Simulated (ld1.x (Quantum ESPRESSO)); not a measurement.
# nitrogen (N) PAW: all-electron and pseudo phase curves

ld1.x (Quantum ESPRESSO) 7.5 input, shortened:

```
&input
   title='N', zed=7., rel=0, dft='PBE', iswitch=3,
   config='[He] 2s2 2p3 3d-2'
 /
 &inputp
   pseudotype=3, lpaw=.true., tm=.true., lloc=-1, rcloc=1.25,
   nlcc=.true., rcore=0.50,
   which_augfun='BESSEL', rmatch_augfun=0.65
 /
6
2S  1  0   2.00   0.00  0.80  1.00  0.0
2S  1  0   0.00   1.95  0.80  1.00  0.0
2P  2  1   3.00   0.00  0.90  1.25  0.0
2P  2  1   0.00  -0.20  0.90  1.25  0.0
3D  3  2  -2.00   0.25  1.20  1.45  0.0
3D  3  2  -2.00   2.60  1.20  1.45  0.0
 &test
   configts(1)='2s2 2p3'
 /
```

The phase is arctan(r·u′/u) with u = r·R(r), unwrapped; energies in Ry, scanned from -3 to 5 Ry. A pole is an energy at which the radial function vanishes at the test radius. The pseudo phase is shifted by a multiple of π to meet the all-electron one at the reference energy, and phase errors are pseudo minus all-electron; the curves can meet again beyond the range given. Levels narrower than the energy grid can be missing from the lists of poles.

```csv
channel,radius (bohr),reference energy (Ry),"poles, all-electron","poles, pseudo",unbroken range about the reference energy with phases within 0.05 rad,phase error 1 Ry above the reference energy (rad)
s,1.60,-1.36,0.61,0.61,the whole range,-0.000
p,1.60,-0.52,1.16,1.16,the whole range,+0.000
d,1.60,0.25,none,none,the whole range,+0.000
```

Phases in the d channel:

```tsv
E (Ry)	all-electron	pseudo
-3.00	1.280	1.280
-2.76	1.273	1.273
-2.52	1.265	1.265
-2.28	1.257	1.257
-2.04	1.248	1.248
-1.80	1.238	1.238
-1.56	1.227	1.227
-1.32	1.215	1.215
-1.08	1.202	1.202
-0.84	1.188	1.188
-0.60	1.172	1.172
-0.36	1.155	1.155
-0.12	1.135	1.135
0.12	1.113	1.113
0.36	1.088	1.088
0.60	1.059	1.059
0.84	1.025	1.025
1.08	0.986	0.986
1.32	0.939	0.939
1.56	0.884	0.884
1.80	0.816	0.816
2.04	0.733	0.733
2.28	0.629	0.629
2.52	0.501	0.501
2.76	0.342	0.342
3.00	0.153	0.153
3.24	-0.061	-0.061
3.48	-0.284	-0.284
3.72	-0.494	-0.494
3.96	-0.678	-0.678
4.20	-0.831	-0.831
4.44	-0.954	-0.954
4.68	-1.054	-1.054
4.92	-1.134	-1.134
```

Cost: the run behind this needed 0.91 s on one thread (processor not recorded).
